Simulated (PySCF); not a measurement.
MP2, SCS-MP2 and SOS-MP2 from spin components

System: HS (SMILES [SH-]), charge -1, singlet, geometry from GFN2-xTB. Level: MP2/def2-SVP in PySCF. Sums are taken with unrounded values, so a last digit can differ.

Here is a job for PySCF.
```python
from pyscf import gto, scf, mp

mol = gto.M(
    atom='''
S    -0.00000000   -0.00000000   -0.07863597
H     0.00000000    0.00000000    1.25817552
''',
    basis='def2-svp',
    charge=-1,
    verbose=4,
)

mf = scf.RHF(mol)
mf.kernel()

pt = mp.MP2(mf)
pt.kernel()
print('E(MP2) = %.10f' % pt.e_tot)
```

It gave an SCF energy of -397.968650 Eh, a same-spin correlation energy of -0.033535 Eh and an opposite-spin one of -0.107305 Eh.

Work out the MP2, SCS-MP2 (6/5 and 1/3) and SOS-MP2 (1.3 and 0) correlation and total energies.

MP2: -0.107305 + (-0.033535) = -0.140840 Eh, total -398.109490 Eh, as the program printed. SCS-MP2: 1.2 × (-0.107305) + (-0.033535)/3 = -0.139945 Eh, total -398.108594 Eh. SOS-MP2: 1.3 × (-0.107305) = -0.139497 Eh, total -398.108146 Eh. Opposite spins carry 76 % of the MP2 correlation; same-spin pairs are already kept apart by exchange.
